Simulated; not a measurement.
The numbers below are computed, except where a source is named.
Th XVII, 74 electrons, occupied as [Xe] 4f14 5d6.

Code: a radial shooting solver on a logarithmic mesh with Libxc functionals. Model: non-relativistic Kohn-Sham, LDA (Slater exchange, Perdew-Wang correlation), spin-unpolarised, spherical densities, point nucleus; relativity is left out, which matters for an element this heavy.

Energy parts (eV):
| part | energy |
|---|---|
| total | -660543.68 |
| kinetic | 660370.73 |
| electron-nucleus | -1545719.15 |
| Hartree | 235657.82 |
| exchange-correlation | -10853.09 |

Orbitals (lengths in bohr, moments of r in powers of bohr; r(max) is where P^2 peaks; r(90%) holds 90 % of the orbital's charge):
orbital  occ.  eigenvalue (eV)  r(90%)   r(max)
1s          2        -96197.95  0.0299  0.01116
2s          2        -16845.29   0.108  0.06044
2p          6        -16297.95  0.0957  0.04677
3s          2        -4425.208   0.256   0.1636
3p          6        -4158.171   0.248   0.1533
3d         10        -3658.021   0.223   0.1195
4s          2        -1310.801   0.535   0.3578
4p          6        -1188.653   0.541   0.3546
4d         10        -960.9490   0.550   0.3422
4f         14        -646.4971   0.558   0.2914
5s          2        -490.7688    1.06   0.7316
5p          6        -442.4951    1.11   0.7526
5d          6        -356.9276    1.21   0.8017

The highest occupied level is 5d at -356.93 eV. For comparison, the ionisation energy in NIST's Atomic Spectra Database is 362 eV (theoretical). In exact Kohn-Sham theory the highest level is minus the ionisation energy, but local and semilocal functionals leave it too shallow, through self-interaction and a potential that decays too fast; potentials with the right tail come closer. Summed over all electrons, <r^2> = 15.86 bohr^2, which gives a Langevin (diamagnetic) susceptibility term of -12.6 x 10^-6 cm^3/mol.

Beside tabulated values, note that spin-unpolarised runs miss the spin-polarisation part of the exchange energy of open shells.

Run time: the calculation behind this needed 0.12 s of wall time on one thread (processor not recorded).
